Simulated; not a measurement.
Values are calculated unless marked as measured or tabulated.
Zr V, 36 electrons, occupied as [Kr]. Level of theory: scalar-relativistic Kohn-Sham, r2SCAN, spin-polarised, spherical densities, finite nucleus; meta-GGA in the generalised Kohn-Sham scheme; Fermi nuclear charge, rms radius 4.2694 fm (a radial shooting solver on a logarithmic mesh with Libxc functionals).

Normalised radial functions P(r) = r R(r), r in bohr:

| r | 4s | 4p |
|---|---|---|
| 0.002403 | 0.0659 | 0.0020 |
| 0.002731 | 0.0735 | 0.0025 |
| 0.003104 | 0.0817 | 0.0031 |
| 0.003528 | 0.0907 | 0.0039 |
| 0.004009 | 0.1004 | 0.0049 |
| 0.004557 | 0.1108 | 0.0062 |
| 0.005179 | 0.1219 | 0.0078 |
| 0.005934 | 0.1343 | 0.0100 |
| 0.006744 | 0.1464 | 0.0125 |
| 0.007665 | 0.1588 | 0.0157 |
| 0.008711 | 0.1711 | 0.0197 |
| 0.009901 | 0.1829 | 0.0246 |
| 0.01125 | 0.1939 | 0.0306 |
| 0.01279 | 0.2034 | 0.0380 |
| 0.01454 | 0.2107 | 0.0470 |
| 0.01665 | 0.2151 | 0.0587 |
| 0.01893 | 0.2149 | 0.0719 |
| 0.02151 | 0.2095 | 0.0875 |
| 0.02445 | 0.1976 | 0.1058 |
| 0.02779 | 0.1780 | 0.1269 |
| 0.03158 | 0.1498 | 0.1507 |
| 0.0359 | 0.1120 | 0.1770 |
| 0.0408 | 0.0645 | 0.2054 |
| 0.04674 | 0.0038 | 0.2365 |
| 0.05312 | -0.0615 | 0.2653 |
| 0.06038 | -0.1319 | 0.2914 |
| 0.06862 | -0.2029 | 0.3119 |
| 0.07799 | -0.2687 | 0.3235 |
| 0.08864 | -0.3220 | 0.3223 |
| 0.1007 | -0.3546 | 0.3040 |
| 0.1145 | -0.3581 | 0.2651 |
| 0.1312 | -0.3223 | 0.1984 |
| 0.1491 | -0.2470 | 0.1110 |
| 0.1695 | -0.1323 | 0.0026 |
| 0.1926 | 0.0146 | -0.1208 |
| 0.2189 | 0.1796 | -0.2487 |
| 0.2488 | 0.3415 | -0.3671 |
| 0.2828 | 0.4748 | -0.4592 |
| 0.3214 | 0.5534 | -0.5082 |
| 0.3682 | 0.5527 | -0.4969 |
| 0.4185 | 0.4604 | -0.4179 |
| 0.4756 | 0.2814 | -0.2731 |
| 0.5406 | 0.0332 | -0.0727 |
| 0.6144 | -0.2538 | 0.1645 |
| 0.6983 | -0.5430 | 0.4140 |
| 0.7936 | -0.7952 | 0.6475 |
| 0.902 | -0.9748 | 0.8358 |
| 1.033 | -1.0611 | 0.9602 |
| 1.175 | -1.0405 | 0.9946 |
| 1.335 | -0.9346 | 0.9501 |
| 1.517 | -0.7709 | 0.8397 |
| 1.724 | -0.5831 | 0.6864 |
| 1.96 | -0.4028 | 0.5170 |
| 2.228 | -0.2523 | 0.3565 |
| 2.532 | -0.1415 | 0.2234 |
| 2.9 | -0.0668 | 0.1211 |
| 3.297 | -0.0286 | 0.0604 |
| 3.747 | -0.0105 | 0.0264 |
| 4.258 | -0.0033 | 0.0100 |

4s: eigenvalue -97.063 eV, 3 radial nodes at r = 0.0471, 0.190, 0.549 bohr, <r> = 1.19 bohr, 90 % of the charge inside 1.73 bohr. 4p: eigenvalue -73.545 eV, 2 radial nodes at r = 0.170, 0.563 bohr, <r> = 1.31 bohr, 90 % of the charge inside 1.93 bohr.

The calculation behind this took 0.16 s on one thread (processor not recorded).
